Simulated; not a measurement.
`N[SiH2]C[SiH2]N` + NH₃ → `NC[SiH2]N` + `N[SiH3]`  (substitution at a C–Si bond)

Computed with an electronic-structure code on PBE0-D4/def2-TZVP structures; ΔE is electronic, products minus reactants. CCSD(T)/CBS is the MP2 limit (def2-TZVPP, def2-QZVPP) plus CCSD(T) − MP2 in def2-TZVPP, frozen cores. This one scheme is used for every species. Functionals use def2-TZVPP. B3LYP here is the variant with VWN-RPA as its local correlation; programs differ in this. Each species was taken in one conformer, which may not be the lowest.

| level | ΔE (kJ/mol) | difference from CCSD(T)/CBS |
| --- | --- | --- |
| PBE-D4 | 108.4 | -3.5 |
| r2SCAN-D4 | 112.7 | 0.8 |
| PBE0-D4 | 110.1 | -1.8 |
| B3LYP-D4 | 106.5 | -5.4 |
| ωB97X-V | 104.0 | -7.9 |
| ωB97M-V | 110.2 | -1.7 |
| B2PLYP | 102.5 | -9.4 |
| PBE | 101.0 | -10.9 |
| r2SCAN | 110.5 | -1.4 |
| PBE0 | 103.4 | -8.5 |
| B3LYP | 94.7 | -17.2 |
| HF/def2-TZVPP | 89.5 | -22.4 |
| MP2/def2-TZVPP | 115.5 | 3.6 |
| SCS-MP2/def2-TZVPP | 106.6 | -5.3 |
| CCSD/def2-TZVPP | 106.5 | -5.4 |
| CCSD(T)/def2-TZVPP | 109.3 | -2.6 |
| HF/def2-QZVPP | 89.2 | -22.7 |
| MP2/def2-QZVPP | 116.8 | 4.9 |
| SCS-MP2/def2-QZVPP | 107.9 | -4.0 |
| HF/CBS(def2) | 89.2 | -22.7 |
| MP2/CBS(def2) | 118.0 | 6.1 |
| CCSD/CBS(def2) | 109.0 | -2.9 |
| CCSD(T)/CBS | 111.9 | 0 |

Largest T1 diagnostic among the species: 0.010.

In def2-TZVPP, CCSD(T) changes the Hartree–Fock value by +19.8 kJ/mol (the triples alone add +2.9 kJ/mol) and MP2 changes it by +26.0 kJ/mol. The D4 term adds +11.8 kJ/mol with B3LYP and +6.8 kJ/mol with PBE0; it sums over pairs of atoms, weighted by their polarisabilities, and B3LYP, whose exchange is more repulsive, gets the larger term.

CCSD(T)/CBS has its own doubt, a few kJ/mol and more with outer-core shells, so smaller differences from it don't rank the levels.

Wall-clock times of runs on species here (4 to 15 atoms): PBE0-D4/def2-TZVPP single point (4 runs), 0.46 to 2.7 s each on 2 to 4 threads, plus one NVIDIA H100 GPU for one of the runs; CCSD(T)/def2-QZVPP single point (2 runs), 10 to 49 s each on 2 to 4 threads. They ran on AMD EPYC 7R13 or Arm Neoverse V2. The hosts and some GPUs were shared, and the program was a development build.
